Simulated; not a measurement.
Results of a calculation; reference values are marked as such.
The neptunium ion Np+, configuration [Rn] 5f4 6d1 7s1 (the NIST ground configuration).

Code: a radial shooting solver on a logarithmic mesh with Libxc functionals. Model: Dirac Kohn-Sham, BLYP, spin-unpolarised, spherical densities, point nucleus; open shells are shared between the two j in proportion to 2j + 1; speed of light set to 1370.36 atomic units (10 times the physical value, a model run).

Energy parts (Ry):
total: -52711.8752
kinetic: 52781.7356
electron-nucleus: -125065.8324
Hartree: 20460.2340
exchange-correlation: -888.0123

Orbitals (lengths in bohr, moments of r in powers of bohr; r(max) is where P^2 peaks):
orbital     occ.  eigenvalue (Ry)   r(max)
1s1/2          2        -7561.056  0.01077
2s1/2          2        -1315.257  0.05830
2p1/2          2        -1272.986  0.04508
2p3/2          4        -1270.863  0.04516
3s1/2          2        -332.8155   0.1575
3p1/2          2        -312.1009   0.1475
3p3/2          4        -311.6201   0.1477
3d3/2          4        -272.9528   0.1150
3d5/2          6        -272.8190   0.1151
4s1/2          2        -84.64824   0.3432
4p1/2          2        -75.05779   0.3398
4p3/2          4        -74.93339   0.3401
4d3/2          4        -57.06349   0.3274
4d5/2          6        -57.03190   0.3275
4f5/2          6        -32.26598   0.2774
4f7/2          8        -32.25676   0.2775
5s1/2          2        -18.80866   0.7045
5p1/2          2        -15.07628   0.7257
5p3/2          4        -15.04642   0.7263
5d3/2          4         -8.52732   0.7795
5d5/2          6         -8.52104   0.7797
5f5/2    1.71429         -1.20898   0.9622
5f7/2    2.28571         -1.20808   0.9623
6s1/2          2         -3.11574    1.510
6p1/2          2         -2.07630    1.654
6p3/2          4         -2.07157    1.656
6d3/2        0.4         -0.65463    2.221
6d5/2        0.6         -0.65413    2.222
7s1/2          1         -0.58314    3.767
7p1/2          0         -0.39239    4.547
7p3/2          0         -0.39188    4.552

The highest occupied level is 7s1/2 at -7.934 eV. The density falls to 0.001 e/bohr^3 at r = 4.87 bohr.

Cost: the run behind this took 0.33 s of wall time on one thread (processor not recorded).
